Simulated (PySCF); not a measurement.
A database entry of computed molecular properties. Lists by class give the value and the number of equivalent atoms.

```json
{
 "formula": "C6H16O3Si",
 "smiles": "CCO[SiH](OCC)OCC",
 "charge": 0,
 "multiplicity": 1,
 "geometry_level": "PBE0-D3(BJ)/def2-SVP",
 "electronic_structure_code": "PySCF",
 "results": {
  "PBE0-D3(BJ)/def2-SVP geometry optimisation, gas phase": {
   "point_group": "C1",
   "rotational_constants_GHz": [1.184, 0.827, 0.56]
  },
  "PBE0/pcSseg-1 ground state and GIAO shieldings, non-relativistic": {
   "dipole_D": 1.41,
   "homo_eV": -8.0,
   "lumo_eV": 1.4,
   "shift_vs_computed_TMS_C_by_class_ppm": [
    [60.3, 3],
    [20.2, 3]
   ],
   "shift_vs_computed_TMS_H_by_class_ppm": [
    [4.29, 1],
    [3.78, 6],
    [1.28, 9]
   ],
   "shielding_other_nuclei_by_class_ppm": [
    ["O", 263.3, 3],
    ["Si", 405.4, 1]
   ]
  }
 }
}
```

A dipole of 1.41 D is allowed in C1, and pure rotational transitions are dipole-allowed. With B = h/(8π²I), that is 505.379 GHz u Å² over I, the principal moments of inertia are 426.9, 610.9 and 902.9 u Å² (most abundant isotopes); the inertial defect Ic − Ia − Ib is -134.9 u Å² (zero for a rigid planar frame, negative otherwise). The dipole matches unit charges of opposite sign 0.29 Å apart (1 e·Å = 4.8032 D). The rotational constants make it an asymmetric top with κ = (2B − A − C)/(A − C) = -0.14, nearer the prolate limit (−1).

One conformer (not necessarily the lowest) at the PBE0-D3(BJ)/def2-SVP geometry, without solvent or vibrations. NMR classes are plain means over equivalent atoms (diastereotopic ones count apart unless rotation or inversion swaps them), as if these changed places fast; in this geometry the members of some classes differ.

Wall-clock times with 26 atoms in the input: PBE0/pcSseg-1 NMR shielding, 64 s; PBE0-D3(BJ)/def2-SVP geometry optimisation, 11 min. They ran on one thread (processor not recorded). Each time covers all that its run computed.
